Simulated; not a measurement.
Consider the formal exchange of groups at the Si–N bond: `CC(C)N[SiH3]` + `C1O[SiH2][SiH2]1` → `[SiH3][SiH]1OC[SiH2]1` + `CC(C)N`.

Isolated molecules relaxed with PBE0-D4/def2-TZVP; ΔE leaves out vibrations. CBS: MP2 limit from def2 TZ/QZ plus the TZ coupled-cluster correction, frozen cores. Functionals use def2-TZVPP. B3LYP here is the variant with VWN-RPA as its local correlation; programs differ in this. Each species was taken in one conformer, which may not be the lowest.

`CC(C)N[SiH3]`:

Z-matrix (Å, degrees):
```
C
C 1 1.518
H 1 1.093 2 110.5
H 1 1.094 2 111.8 3 120.4
H 1 1.092 2 110.4 3 -120.2
C 2 1.518 1 111.1 3 61.5
N 2 1.456 1 110.2 3 -60.3
H 2 1.103 1 107.6 3 179.3
H 6 1.093 2 110.9 1 60.0
H 6 1.094 2 111.0 1 179.8
H 6 1.093 2 110.3 1 -60.4
Si 7 1.720 2 125.9 1 -43.2
H 7 1.009 2 112.6 1 166.0
H 12 1.487 7 112.1 2 71.9
H 12 1.495 7 114.1 2 -49.2
H 12 1.486 7 105.9 2 -168.9
```

`C1O[SiH2][SiH2]1`:

```xyz
10

C     0.976   -0.380    0.675
O    -0.243   -0.091    1.396
Si   -1.376    0.393    0.265
Si    0.435    0.000   -1.136
H     1.781    0.260    1.045
H     1.264   -1.422    0.847
H    -1.864    1.779    0.509
H    -2.567   -0.501    0.239
H     0.442   -1.168   -2.056
H     1.151    1.130   -1.785
```

`[SiH3][SiH]1OC[SiH2]1`:

Cartesian coordinates in Å:
```
Si 0.342 -1.814 -1.631
Si 0.714 -0.483 0.261
O -0.580 -0.488 1.332
C -1.029 0.880 1.450
Si 0.179 1.780 0.249
H 1.497 -1.657 -2.557
H -0.895 -1.376 -2.331
H 0.208 -3.254 -1.276
H 1.983 -0.914 0.920
H -0.944 1.204 2.492
H -2.082 0.946 1.161
H 1.071 2.790 0.880
H -0.463 2.387 -0.949
```

`CC(C)N`:

Cartesian coordinates in Å:
```
C -0.592 1.074 0.651
C -0.044 -0.276 0.228
C -0.295 -0.538 -1.246
N 1.393 -0.299 0.472
H -0.412 1.258 1.714
H -0.106 1.871 0.083
H -1.670 1.129 0.482
H -0.577 -1.052 0.804
H -1.364 -0.528 -1.468
H 0.099 -1.513 -1.546
H 0.197 0.226 -1.852
H 1.589 -0.152 1.455
H 1.782 -1.200 0.223
```

Problem. Is it downhill or uphill in electronic energy at CCSD(T)/CBS, and by how much? (Estimate.)

Solution. The calculation gave: Uphill: ΔE = +39.5 kJ/mol.

Problem. What do these levels give: PBE-D4, r2SCAN-D4, ωB97X-V, B2PLYP, PBE0, B3LYP, BHLYP, RPA@PBE/def2-TZVPP, CCSD(T)/def2-SVP, MP2/def2-TZVPP, HF/def2-QZVPP, MP2/CBS(def2)? (Best estimate.)

Solution. The calculation gave: PBE-D4 20.5, r2SCAN-D4 33.3, ωB97X-V 39.0, B2PLYP 41.0, PBE0 25.3, B3LYP 35.9, BHLYP 44.7, RPA@PBE/def2-TZVPP 41.2, CCSD(T)/def2-SVP 38.1, MP2/def2-TZVPP 47.6, HF/def2-QZVPP 53.0, MP2/CBS(def2) 47.4 kJ/mol.

Largest T1 diagnostic among the species: 0.014.

From PBE to PBE0 (25 % exact exchange), in def2-TZVPP and without D4, ΔE moves by +6.5 kJ/mol. Leaving LDA and LC-ωPBE aside and taking each functional with its dispersion term where it has one, the values, not all of them listed here, spread over 24.4 kJ/mol, from PBE-D4 to BHLYP-D4. LDA lies +9.3 kJ/mol from PBE without D4.

Wall times of runs on species here (10 to 16 atoms): LC-wPBE/def2-TZVPP single point (4 runs), 2 to 4.8 s each; BHLYP-D4/def2-TZVPP single point (4 runs), 2.1 to 6.5 s each; CCSD(T)/def2-SVP single point (4 runs), 3.2 to 8.5 s each; wB97X-V/def2-TZVPP single point (4 runs), 6 to 14 s each; PBE0-D4/def2-TZVP relaxation (4 runs), 14 to 49 s each; CCSD(T)/def2-TZVPP single point (4 runs), 1.7 to 10 min each. They ran on 2 to 4 threads of various Arm Neoverse and Intel Xeon processors (where recorded). Some hosts were shared, so the times are rough. The program was a development build.
